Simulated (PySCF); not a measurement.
Geometry (Å), X unknown:
| atom | x | y | z |
| --- | --- | --- | --- |
| X1 | -0.44 | 0.00 | 0.01 |
| C2 | 1.37 | 0.01 | -0.01 |
| O3 | 2.52 | -0.01 | -0.03 |
| Cl4 | -0.42 | 2.31 | -0.03 |
| Cl5 | -2.64 | -0.01 | 0.02 |
| Cl6 | -0.39 | -2.30 | 0.05 |

Total charge -1, multiplicity 1, GFN2-xTB geometry.

GIAO shieldings of the other atoms, PBE, x2c-TZVPall-2c with free s on X and pcSseg-1 elsewhere, two-component X2C with screened spin–orbit coupling, IEF-PCM dichloromethane (PySCF).

```tsv
atoms	spin-free (ppm)	with spin–orbit (ppm)
O3	-36.9	-35.0
C2	0.7	10.4
```

The difference holds spin–orbit coupling.

Problem. What is X, and roughly what is its own shielding with spin–orbit coupling?

Solution. X is palladium (Pd); σ = 961 ppm at X1. The compound is [Pd(CO)Cl3]- ([O+]#[C-]->[Pd-]([Cl])([Cl])[Cl], [CCl$_{3}$OPd]-).

Of two timed runs behind this (inputs of 6 atoms), the shorter took 24 s of wall time and the longer 78 s, on one thread of Arm Neoverse V1. The hosts were shared with other jobs, which can slow a run.
